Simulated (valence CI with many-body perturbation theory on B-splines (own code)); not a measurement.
Level structure of Bh¹⁰⁰⁺

Method: configuration interaction combined with many-body perturbation theory (CI+MBPT): five valence electrons over a frozen Dirac-Fock core [He], a basis of 11 s, 11 p, 10 d, 8 f, 5 g, 2 h functions for each j, with the one-electron correlation potential Σ1 (screened to all orders), the two-electron term Σ2, the three-electron term Σ3, Breit, model QED; selected single and double excitations, second order for the rest, scaled by the run's own slope (own B-spline code, finite nucleus).

No measured spectrum was set against this ion. As an estimate, large intervals hold to a few tenths of a per cent, small ones and those within an open d or f shell to about a per cent. Among the levels kept, up to 5600 cm⁻¹ of a level comes from second order outside the variational space, and about a tenth of that is noise between levels of different J, which matters for small intervals.

Levels 1 to 45 of 109, with energies above the lowest level, (2s^2 2p1/2^2 2p3/2) J=3/2. "Leading %" is the weight of the configuration and term that name the level; weights of strongly mixed levels are sums over their largest components and can fall short, so below about 35 % the name and the second component can differ from the true leading terms, or belong to a minority configuration. In the jj column 3d3/2^4 stands for four electrons in 3d with j = 3/2. Lifetimes count E1, E2, E3, M1 and M2 decay at the calculated energies, and are blank where another channel may lead or the interval is too uncertain; long ones can be off by a factor of two.

```csv
No.,Configuration,Term,J,E (eV),Leading %,Lifetime,Second component,Leading jj
1,2s2 2p3,2P°,3/2,0,50,,28 % 2s2 2p3 2D°,2s^2 2p1/2^2 2p3/2 (100 %)
2,2s2 2p3,4S°,3/2,8627,56,195 fs,44 % 2s2 2p3 2D°,2s^2 2p1/2 2p3/2^2 (100 %)
3,2s2 2p3,2D°,5/2,8642,100,990 fs,,2s^2 2p1/2 2p3/2^2 (100 %)
4,2s2 2p3,2P°,1/2,8747,100,365 fs,,2s^2 2p1/2 2p3/2^2 (100 %)
5,2s 2p4,4P,5/2,9247,68,5.95 fs,32 % 2s 2p4 2D,2s 2p1/2^2 2p3/2^2 (100 %)
6,2s 2p4,2S,1/2,9435,66,1.82 fs,23 % 2s 2p4 4P,2s 2p1/2^2 2p3/2^2 (100 %)
7,2s 2p4,2P,3/2,9438,55,934 as,34 % 2s 2p4 2D,2s 2p1/2^2 2p3/2^2 (100 %)
8,2s2 2p3,2P°,3/2,17427,50,68.9 fs,28 % 2s2 2p3 2D°,2s^2 2p3/2^3 (99 %)
9,2s2 2p2 3s,4P,1/2,17663,45,592 as,33 % 2s2 2p2 3s 2S,2s^2 2p1/2^2 3s (100 %)
10,2s2 2p2 3p,2P°,1/2,17852,48,39.0 fs,37 % 2s2 2p2 3p 4D°,2s^2 2p1/2^2 3p1/2 (100 %)
11,2s 2p4,4P,3/2,17946,87,1.87 fs,8 % 2s 2p4 2D,2s 2p1/2 2p3/2^3 (100 %)
12,2s 2p4,2D,5/2,17985,68,1.90 fs,32 % 2s 2p4 4P,2s 2p1/2 2p3/2^3 (100 %)
13,2s 2p4,2D,3/2,18123,58,794 as,41 % 2s 2p4 2P,2s 2p1/2 2p3/2^3 (100 %)
14,2s 2p4,2P,1/2,18125,66,786 as,34 % 2s 2p4 4P,2s 2p1/2 2p3/2^3 (100 %)
15,2p5,2P°,3/2,18810,99,634 as,,2p1/2^2 2p3/2^3 (99 %)
16,2s2 2p2 3p,2P°,3/2,20410,36,10.0 fs,19 % 2s2 2p2 3p 4D°,2s^2 2p1/2^2 3p3/2 (100 %)
17,2s2 2p2 3d,2D,3/2,20547,44,816 as,31 % 2s2 2p2 3d 4F,2s^2 2p1/2^2 3d3/2 (100 %)
18,2s2 2p2 3d,2D,5/2,21089,38,147 as,18 % 2s2 2p2 3d 4D,2s^2 2p1/2^2 3d5/2 (100 %)
19,2s2 2p2 3s,4P,3/2,26340,88,1.02 fs,9 % 2s2 2p2 3s 2P,2s^2 2p1/2 2p3/2 3s (100 %)
20,2s2 2p2 3s,2D,5/2,26352,66,902 as,34 % 2s2 2p2 3s 4P,2s^2 2p1/2 2p3/2 3s (100 %)
21,2s2 2p2 3s,2P,1/2,26356,66,454 as,33 % 2s2 2p2 3s 4P,2s^2 2p1/2 2p3/2 3s (100 %)
22,2s2 2p2 3s,2D,3/2,26367,64,468 as,35 % 2s2 2p2 3s 2P,2s^2 2p1/2 2p3/2 3s (100 %)
23,2s2 2p2 4s,4P,1/2,26512,45,820 as,33 % 2s2 2p2 4s 2S,2s^2 2p1/2^2 4s (100 %)
24,2s2 2p2 3p,4P°,1/2,26520,50,50.2 fs,28 % 2s2 2p2 3p 4D°,2s^2 2p1/2 2p3/2 3p1/2 (100 %)
25,2s2 2p2 3p,4D°,3/2,26523,52,46.9 fs,24 % 2s2 2p2 3p 2D°,2s^2 2p1/2 2p3/2 3p1/2 (100 %)
26,2s2 2p2 3p,2F°,5/2,26529,51,43.6 fs,30 % 2s2 2p2 3p 2D°,2s^2 2p1/2 2p3/2 3p1/2 (100 %)
27,2s2 2p2 4p,2P°,1/2,26584,48,1.42 fs,37 % 2s2 2p2 4p 4D°,2s^2 2p1/2^2 4p1/2 (100 %)
28,2s2 2p2 3p,2P°,3/2,26633,43,23.8 fs,22 % 2s2 2p2 3p 2D°,2s^2 2p1/2 2p3/2 3p1/2 (99 %)
29,2s 2p4,4P,1/2,26839,43,922 as,34 % 2s 2p4 2S,2s 2p3/2^4 (100 %)
30,2s 2p3 3s,4P°,5/2,26897,50,1.17 fs,23 % 2s 2p3 3s 6S°,2s 2p1/2^2 2p3/2 3s (100 %)
31,2s 2p3 3s,2P°,3/2,26952,35,496 as,21 % 2s 2p3 3s 4S°,2s 2p1/2^2 2p3/2 3s (99 %)
32,2s 2p3 3s,2P°,1/2,27066,44,375 as,29 % 2s 2p3 3s 4D°,2s 2p1/2^2 2p3/2 3s (100 %)
33,2s 2p3 3s,2P°,3/2,27089,41,666 as,20 % 2s 2p3 3s 4S°,2s 2p1/2^2 2p3/2 3s (100 %)
34,2s 2p3 3p,2D,5/2,27096,27,340 as,19 % 2s 2p3 3p 4D,2s 2p1/2^2 2p3/2 3p1/2 (100 %)
35,2s 2p3 3p,4P,3/2,27102,30,850 as,18 % 2s 2p3 3p 6P,2s 2p1/2^2 2p3/2 3p1/2 (100 %)
36,2s 2p3 3p,2P,1/2,27251,37,278 as,19 % 2s 2p3 3p 4P,2s 2p1/2^2 2p3/2 3p1/2 (100 %)
37,2s 2p3 3p,2D,3/2,27251,37,390 as,20 % 2s 2p3 3p 4F,2s 2p1/2^2 2p3/2 3p1/2 (100 %)
38,2p5,2P°,1/2,27516,100,471 as,,2p1/2 2p3/2^4 (100 %)
39,2s2 2p2 4p,2P°,3/2,27640,37,5.10 fs,19 % 2s2 2p2 4p 4D°,2s^2 2p1/2^2 4p3/2 (100 %)
40,2s2 2p2 4d,2D,3/2,27693,44,1.11 fs,31 % 2s2 2p2 4d 4F,2s^2 2p1/2^2 4d3/2 (100 %)
41,2s2 2p2 4d,2D,5/2,27924,38,343 as,17 % 2s2 2p2 4d 4D,2s^2 2p1/2^2 4d5/2 (100 %)
42,2s2 2p2 4f,2F°,5/2,27945,43,648 as,29 % 2s2 2p2 4f 4G°,2s^2 2p1/2^2 4f5/2 (100 %)
43,2s2 2p2 4f,2F°,7/2,28049,38,673 as,17 % 2s2 2p2 4f 2G°,2s^2 2p1/2^2 4f7/2 (100 %)
44,2s2 2p2 3p,4D°,5/2,29070,50,9.68 fs,36 % 2s2 2p2 3p 4P°,2s^2 2p1/2 2p3/2 3p3/2 (100 %)
45,2s2 2p2 3p,2P°,1/2,29074,38,9.51 fs,29 % 2s2 2p2 3p 4P°,2s^2 2p1/2 2p3/2 3p3/2 (100 %)
```

The ionisation energy to 2s2 2p2 3P_0 of the next ion comes out as 36800 eV (NIST: 36800 ± 500 eV (theoretical)). All 109 levels together are meant to be complete up to 33856 eV.

The run behind this took 92 s of wall time on one thread of Intel Xeon Platinum 8559C (Emerald Rapids). The host was shared, so the time is rough.
